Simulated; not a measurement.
**Reading a saddle point**

A first-order saddle point of C₅H₁₁Al, singlet, PBE0-D4/def2-TZVP, with one imaginary mode of 437i cm⁻¹:

| atom | x (Å) | y (Å) | z (Å) |
| --- | --- | --- | --- |
| Al1 | -0.0676 | -0.3283 | 0.1434 |
| C2 | 0.1664 | 1.7397 | -0.0540 |
| C3 | -1.9768 | -0.6862 | 0.4334 |
| C4 | 1.3502 | -0.9764 | 1.3379 |
| C5 | 0.4288 | -0.7517 | -1.8180 |
| C6 | 0.5477 | 0.4886 | -1.8576 |
| H7 | -0.5630 | 2.3224 | -0.6145 |
| H8 | 1.1615 | 2.1721 | -0.1457 |
| H9 | -0.1165 | 1.8102 | 1.0093 |
| H10 | -2.3044 | -0.2848 | 1.3989 |
| H11 | -2.1955 | -1.7583 | 0.4427 |
| H12 | -2.6024 | -0.2299 | -0.3394 |
| H13 | 2.3432 | -0.6571 | 1.0082 |
| H14 | 1.2047 | -0.5954 | 2.3549 |
| H15 | 1.3615 | -2.0686 | 1.4049 |
| H16 | 0.5124 | -1.6437 | -2.4115 |
| H17 | 0.7498 | 1.4471 | -2.2934 |

Computed with an electronic-structure code (basis: def2-TZVPP and def2-QZVPP); correlated methods freeze the cores. Extrapolation: Hartree–Fock as exp(−7.88 √X), correlation as X^−2.97.

**Question.** Which contacts change along the imaginary mode, and what lies on either side? (A judgement: the text doesn't fix the answer.)

**Answer.** By the calculation: The step is C₃H₉Al ([CH3][Al]([CH3])[CH3]) + C₂H₂ (C#C) → C₅H₁₁Al ([CH3][CH][CH][Al]([CH3])[CH3]), with the molecules in contact on both sides. Shortening one way: Al1–C5, C2–C6; lengthening the same way: Al1–C2.
```csv
pair,one side (Å),saddle (Å),other side (Å)
Al1–C5,2.57,2.07,1.95
C2–C6,3.09,2.23,1.49
Al1–C2,1.97,2.09,3.49
```

**Question.** Which side is lower, and how far does the saddle lie above each? (Judge from chemistry; the value comes from the calculation.)

**Answer.** By the calculation: The side with Al1–C5, C2–C6 short is lower by 31.09 kcal/mol; the saddle lies 51.75 kcal/mol above it and 20.67 kcal/mol above the other (CCSD(T) at an estimated basis limit (MP2 extrapolated from triple and quadruple zeta, plus CCSD(T) − MP2 in triple zeta); electronic energies).

The T1 diagnostic stays at or below 0.016.

Labels in which every atom is bracketed show which atoms are joined, not bond orders.

For scale, one of the runs: CCSD(T)/def2-TZVPP, 351 basis functions, launched by `dft run in.yaml --threads 4 --pin off --events-out ev --progress --plain --max-ram 46080MiB --backend cuda --devices 0, --max-vram 37GiB`. Time: 6.5 s of wall clock on 4 CPU threads of an AMD EPYC 7R13 and a share of one NVIDIA H100; the host was shared. Peak host memory: 0.9 GiB.
